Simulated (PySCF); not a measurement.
AlClF2H3N, neutral, multiplicity 1. Atoms are numbered in the order given.

```xyz
8

Al     0.2652     0.2699     0.0000
F      0.8326     0.9423     1.4224
F      0.8326     0.9423    -1.4224
Cl    -0.0803    -1.8217     0.0000
N     -1.6070     1.0091     0.0000
H     -2.3011     0.2570     0.0000
H     -1.7602     1.5894    -0.8295
H     -1.7602     1.5894     0.8295
```
Charge 0, spin multiplicity 1.

Geometry: B3LYP-D3(BJ)/def2-SVP.

The numbers are results of KT2/pcSseg-1 run with PySCF, not measurements.

GIAO shieldings, no solvent; atoms alike by connectivity are averaged. δ = σ(ref) − σ: ¹⁹F against CFCl3 (σ = 127.1 ppm); ³⁵Cl against HCl (σ = 945.4 ppm); ¹⁵N against NH3 (σ = 266.2 ppm); ¹H against TMS (σ = 31.47 ppm), references at their B3LYP-D3(BJ)/def2-TZVP geometries, non-relativistic (without spin–orbit terms, shifts of atoms bonded to Cl or Br come out too high).

| nucleus | atoms | count | δ (ppm) |
|---|---|---|---|
| ¹⁹F | F2, F3 | 2 | -209.3 |
| ³⁵Cl | Cl4 | 1 | -52.0 |
| ¹⁵N | N5 | 1 | 37.9 |
| ¹H | H6, H7, H8 | 3 | 2.29 |
